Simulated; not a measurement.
All-electron atom: Tb3+ in [Xe] 4f7.75 5f0.25 (fractional occupations, a model configuration). Calculated with a radial shooting solver on a logarithmic mesh with Libxc functionals: Dirac Kohn-Sham, PBEsol, spin-unpolarised, spherical densities, finite nucleus; open shells are shared between the two j in proportion to 2j + 1; Fermi nuclear charge, rms radius 5.06 fm.

Spin-orbit splittings of the eigenvalues, e(l+1/2) - e(l-1/2), with zeta = 2 splitting/(2l+1) and mean radii in bohr:

shell  occ.  splitting (eV)  zeta (eV)  <r> j=l-1/2  <r> j=l+1/2
2p        6           746.0      497.4      0.07591      0.08286
3p        6           154.0      102.6       0.2287       0.2419
3d       10           33.60      13.44       0.2141       0.2183
4p        6           34.50      23.00       0.5518       0.5818
4d       10           6.262      2.505       0.6149       0.6255
4f     7.75          0.8682     0.2480       0.8094       0.8200
5p        6           4.969      3.313        1.430        1.515
5f     0.25         0.01848   0.005281        4.710        4.725

Cost: the run behind this took 0.17 s of wall time on one thread (processor not recorded).
